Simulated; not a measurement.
Reaction (cleavage of the Si–B bond): `OB([SiH3])C(F)Cl` + `BCO` → `BCO[SiH3]` + `OBC(F)Cl`

Computed with an electronic-structure code on PBE0-D4/def2-TZVP structures; ΔE is electronic, products minus reactants. CCSD(T)/CBS is the MP2 limit (def2-TZVPP, def2-QZVPP) plus CCSD(T) − MP2 in def2-TZVPP, frozen cores. Functionals use def2-TZVPP. B3LYP here is the variant with VWN-RPA as its local correlation; programs differ in this. One conformer a species, not always the lowest. Close contacts that the SMILES don't draw, and that count in the energies: O···B 1.68 Å in `BCO`.

CCSD(T)/CBS gives -1.20 eV.

(1) Another level gave -1.25 eV. Which?
A. B3LYP-D4/def2-TZVPP
B. r2SCAN-D4/def2-TZVPP
C. PBE/def2-TZVPP
D. ωB97M-V/def2-TZVPP

Largest T1 diagnostic among the species: 0.013.

Results:

(1) A. B3LYP-D4 -1.25, ωB97M-V -1.19, PBE -0.92, r2SCAN-D4 -1.11 eV.

From PBE to PBE0 (25 % exact exchange), in def2-TZVPP and without D4, ΔE moves by −0.13 eV. The D4 term adds +0.04 eV with B3LYP and +0.02 eV with PBE0; it sums over pairs of atoms, weighted by their polarisabilities, and B3LYP, whose exchange is more repulsive, gets the larger term.

CCSD(T)/CBS has its own doubt, a few kJ/mol and more with outer-core shells, so smaller differences from it don't rank the levels.

Wall times of runs on species here (8 to 11 atoms): PBE0-D4/def2-TZVPP single point (4 runs), 1.6 to 4.1 s each; CCSD(T)/def2-TZVPP single point (4 runs), 20 s to 4.5 min each. They ran on 2 to 4 threads of various Arm Neoverse and Intel Xeon processors. The hosts were shared with other jobs. The program was a development build.
